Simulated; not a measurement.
Calculated with an electronic-structure code (gas phase, PBE0-D4/def2-TZVP geometries, no zero-point term in ΔE). CCSD(T)/CBS adds triple-zeta CCSD(T) − MP2 to the extrapolated MP2 energy (def2 sets, frozen cores). This one scheme is used for every species. Functionals use def2-TZVPP. One conformer a species, not always the lowest.

Consider the formal hydrolysis of a C–Si bond: `C=CC[SiH2]F` + H₂O → `C=CCO` + `F[SiH3]`.

Problem. Is it downhill or uphill in electronic energy at CCSD(T)/CBS, and by how much? (Estimate.)

Solution. The calculation gave: Uphill: ΔE = +22.8 kcal/mol.

Problem. What do these levels give: CAM-B3LYP-D4, B2PLYP, PBE, BLYP, CAM-B3LYP, CCSD(T)/def2-SVP? (Estimate.)

Solution. The calculation gave: CAM-B3LYP-D4 20.1, B2PLYP 20.4, PBE 20.6, BLYP 18.1, CAM-B3LYP 19.0, CCSD(T)/def2-SVP 16.9 kcal/mol.

Largest T1 diagnostic among the species: 0.011.

In def2-TZVPP, CCSD(T) changes the Hartree–Fock value by +4.8 kcal/mol (the triples alone add +0.4 kcal/mol) and MP2 changes it by +6.9 kcal/mol. From BLYP to BHLYP (50 % exact exchange), in def2-TZVPP and without D4, ΔE moves by +0.8 kcal/mol.

Wall-clock times of runs on species here: PBE0-D4/def2-TZVP vibrational analysis (4 runs), 0.8 to 81 s each. They ran on 2 to 4 threads of AMD EPYC 7R13 or Arm Neoverse V1 (where recorded), plus one NVIDIA H100 GPU for one of the runs. Some shared hosts and GPUs; development build.
